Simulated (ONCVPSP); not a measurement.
Which change was made? (At, ONCV)

```json
{"Element": "astatine (At)", "Generator": "ONCVPSP 4.0.1", "Type": "optimised norm-conserving Vanderbilt (ONCV)", "Functional": "PBE", "Relativity": "scalar-relativistic", "Frozen core": "[Xe] 4f14 5d10", "Valence charge": "7", "Reference configuration": "6s2 6p4.5 (charge +0.5)", "Partial waves": "6s: rc 1.85 bohr, ncon 4, nbas 7, qcut 2.8 1/bohr, 1 projector; 6p: rc 1.65 bohr, ncon 3, nbas 6, qcut 4.2 1/bohr, 2 projectors, debl 2.9 Ha", "Local potential": "polynomial inside 1.35 bohr (lpopt 5, dvloc0 2 Ha)", "Core correction": "polynomial model core, fcfact 0.65"}
```

Cutoffs, loose and tight: the cutoffs (Ha) at which the residual kinetic energy of the hardest occupied pseudo-wave falls to 1 and 0.1 mHa per electron. They do not see the model core or the augmentation charge, which bear on the density cutoff. Test errors are all-electron minus pseudo excitation energies from the reference, over the configurations 6s2 6p5; 6s2 6p4; 6s2 6p3; 6s1 6p6; variants that change the core or the reference have their own tests.

The base gives: outcome: generated; cutoff, loose: 37 Ha; cutoff, tight: 70 Ha; bound ghosts: s, p; GHOST(+) flags above zero: p; largest test error (meV): -36.

After one change the result is: outcome: generated; cutoff, loose: 33 Ha; cutoff, tight: 64 Ha; bound ghosts: s; GHOST(+) flags above zero: p; largest test error (meV): -39. Which change was it?
A. reference 6s2 6p5
B. p: nproj 1
C. p: qcut 3
D. p: nbas 7
E. core correction none

C. The others give: reference 6s2 6p5 → outcome: generated; cutoff, loose: 37 Ha; cutoff, tight: 68 Ha; bound ghosts: s, p; GHOST(+) flags above zero: none; largest test error (meV): -140 | p: nbas 7 → outcome: generated; cutoff, loose: 39 Ha; cutoff, tight: 86 Ha; bound ghosts: s; GHOST(+) flags above zero: p; largest test error (meV): -41 | core correction none → outcome: generated; cutoff, loose: 37 Ha; cutoff, tight: 70 Ha; bound ghosts: s, p; GHOST(+) flags above zero: p; largest test error (meV): -26 | p: nproj 1 → outcome: generated; cutoff, loose: 37 Ha; cutoff, tight: 70 Ha; bound ghosts: s, p; GHOST(+) flags above zero: none; largest test error (meV): -61.

Timing: 6 timed runs behind this took 2.2 to 2.5 s of wall time each (median 2.3 s), on one thread (processor not recorded).
